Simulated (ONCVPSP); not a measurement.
# berkelium (Bk): one change to an ONCV potential, before and after

ONCVPSP 4.0.1 input, shortened (lines: element, Z, core and valence counts, functional; n l f; lmax; l rc ep ncon nbas qcut; lloc lpopt rc5 dvloc0; l nproj debl; icmod fcfact rcfact), PBE, fully relativistic:

```
  Bk 97.00   13    4        4      upf
    1    0    2.00
    2    0    2.00
    2    1    6.00
    3    0    2.00
    3    1    6.00
    3    2   10.00
    4    0    2.00
    4    1    6.00
    4    2   10.00
    4    3   14.00
    5    0    2.00
    5    1    6.00
    5    2   10.00
    5    3    9.00
    6    0    2.00
    6    1    6.00
    7    0    2.00
    3
    0    2.05    0.00    4    7    6.80
    1    2.60    0.00    4    9    5.20
    2    2.10    0.10    4    7    5.00
    3    1.55    0.00    4    9   12.50
    4    5    1.10    3.00
    0    3    2.40
    1    2    3.20
    2    2    2.90
    3    2    3.20
    3    2.75    1.55
```

Open shells are filled in proportion to 2j + 1.

In the d channel the program set the typed energies aside and used 0.050, 2.950 Ha (j = l + 1/2; the other j can differ).

Change: core correction Teter function, fcfact 2.75, rcfact 2.06.

Cutoffs: the cutoffs (Ha) at which the residual kinetic energy of the hardest occupied pseudo-wave falls to 1 and 0.1 mHa per electron; they do not see the model core or the augmentation charge, which bear on the density cutoff. Errors are all-electron minus pseudo energies relative to the spin-unpolarised reference configuration.

How do hardness, ghosts and transferability respond?

The potential gets neither clearly harder nor softer (55 Ha and 62 Ha → 55 Ha and 62 Ha); both files keep a bound ghost (s); of the 3 tests that both files solve, the error grows in 2 and shrinks in 1 by more than 15 % and 0.3 meV (median size 0.9 → 11.6 meV). A model core, the more so a compact one, raises the density cutoff, which this test does not measure.

| quantity | base | changed |
| --- | --- | --- |
| cutoff, loose | 55 Ha | 55 Ha |
| cutoff, tight | 62 Ha | 62 Ha |
| bound ghosts | s | s |
| GHOST(+) flags under 300 eV | p3/2 at 14.6 eV, p1/2 at 64.5 eV, d5/2 at 127.5 eV, d3/2 at 138.4 eV | p3/2 at 14.6 eV, p1/2 at 64.5 eV, d5/2 at 127.5 eV, d3/2 at 138.4 eV |
| tests with a reliable result | 3 of 4 | 3 of 4 |
| error for 5f9 6s2 6p6 7s1, meV [ΔE 6.55 eV] | +0.9 | -12 |
| error for 5f9 6s2 6p6 7s0, meV [ΔE 18.74 eV] | +0.7 | -96 |
| error for 5f8 6s2 6p6 7s2, meV [ΔE 9.10 eV] | +20 | -0.9 |
| s: phases at 2.08 bohr within 0.05 rad from the reference energy up to (Ha; the scan ends near 5) | to the end of the scan | to the end of the scan |
| p3/2: phases at 2.65 bohr within 0.05 rad from the reference energy up to (Ha; the scan ends near 5) | 0.4 | 0.4 |
| p1/2: phases at 2.65 bohr within 0.05 rad from the reference energy up to (Ha; the scan ends near 5) | 4.5 | 4.5 |
| d5/2: phases at 2.13 bohr within 0.05 rad from the reference energy up to (Ha; the scan ends near 5) | 4.0 | 4.0 |
| d3/2: phases at 2.13 bohr within 0.05 rad from the reference energy up to (Ha; the scan ends near 5) | 4.0 | 4.0 |
| f7/2: phases at 1.57 bohr within 0.05 rad from the reference energy up to (Ha; the scan ends near 5) | to the end of the scan | to the end of the scan |
| f5/2: phases at 1.57 bohr within 0.05 rad from the reference energy up to (Ha; the scan ends near 5) | to the end of the scan | to the end of the scan |
| rms error of d²Exc/dni dnj with the model core, mHa | 2.72 | 1.65 |

 A true bound ghost makes a file unfit for plane-wave use even where its test errors are small: the radial tests pick states by their node count and pass the ghost by.

Run times: two timed runs behind this needed 11 s of wall time each, on one thread (processor not recorded).
